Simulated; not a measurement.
Reactions of C$_{3}$H$_{8}$ClGa, SMILES `C[CH2][Ga]([CH3])[Cl]`.

Isolated molecules relaxed with PBE0-D4/def2-TZVP; ΔE leaves out vibrations. CCSD(T)/CBS adds triple-zeta CCSD(T) − MP2 to the extrapolated MP2 energy (def2 sets, frozen cores). This one scheme is used for every species. Functionals use def2-TZVPP. For Br, Ga outer-core shells are correlated without core-valence functions, which leaves a few kJ/mol of doubt a bond. Scalar relativity is left out up to krypton. Each species was taken in one conformer, which may not be the lowest.

```csv
reaction,PBE0-D4 (kcal/mol)
`C[CH2][Ga]([CH3])[Cl]` + `CNCN` → `CNCNC` + `C[CH2][GaH][Cl]`,16.8
`C[CH2][Ga]([CH3])[Cl]` + `c1ccccc1` → `[CH3][Ga]([Cl])[c]1ccccc1` + `CC`,-4.4
`C[CH2][Ga]([CH3])[Cl]` + `BC(=C)O` → `C[CH2][GaH][CH3]` + `C=C(O)BCl`,11.2
`C[CH2][Ga]([CH3])[Cl]` + `C=C(O)Br` → `C=C(Br)OC` + `C[CH2][GaH][Cl]`,19.2
`C[CH2][Ga]([CH3])[Cl]` + `F[SiH]` → `CC[Si]F` + `[CH3][GaH][Cl]`,-5.3
`C[CH2][Ga]([CH3])[Cl]` + `N#C[SiH2]Cl` → `[CH3][Ga]([Cl])[Cl]` + `CC[SiH2]C#N`,-12.8
`C[CH2][Ga]([CH3])[Cl]` + `N=C=CO` → `CCN=C=CO` + `[CH3][GaH][Cl]`,8.6
```

Q: Give the CCSD(T)/CBS values in the same order. (Estimate.)

A: the program gave: 18.3, -4.6, 12.5, 20.2, -3.2, -11.0, 10.1 kcal/mol.

Largest T1 diagnostic: 0.015, for `F[SiH]`.

Wall-clock times of runs on species here: PBE0-D4/def2-TZVP vibrational analysis (15 runs), 3.7 s to 6.5 min each. They ran on 2 to 4 threads of various AMD EPYC, Arm Neoverse and Intel Xeon processors (where recorded), plus one NVIDIA H100 GPU for one of the runs. Some shared hosts and GPUs; development build.
